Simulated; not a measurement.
Results of a calculation; reference values are marked as such.
All-electron atom: the tellurium ion Te3+ in [Kr] 4d10 5s1.75 5p1.25 (fractional occupations, a model configuration). Level of theory: Dirac Kohn-Sham, PBE, spin-unpolarised, spherical densities, finite nucleus; open shells fill j = l - 1/2 first; Fermi nuclear charge, rms radius 4.7423 fm (a radial shooting solver on a logarithmic mesh with Libxc functionals).

Radial electron density D(r) = 4 pi r^2 rho(r):

r (bohr)  D(r) (e/bohr)
0.003989          17.36
0.005278          25.49
0.00704           36.18
0.009315          48.03
0.01232           59.29
0.01644           66.97
0.02175           67.86
0.02878           63.08
0.03838           59.20
0.05079           65.13
0.0672            79.56
0.08962           86.49
0.1186            74.29
0.1582            61.19
0.2093            67.94
0.2769            70.11
0.3693            44.28
0.4886            23.78
0.6465            25.66
0.8623            23.83
1.141             12.84
1.51              5.399
2.013             2.491
2.664            0.9616
3.553            0.1867
4.701           0.01524
6.221         0.0003808

D(r) has 4 maxima, at r = 0.0196, 0.0861, 0.250, 0.723 bohr, and minima at 0.0384, 0.163, 0.529 bohr, inside which lie 2.03, 11.17, 28.99 electrons.

Run time: the calculation behind this took 0.13 s of wall time on one thread (processor not recorded).
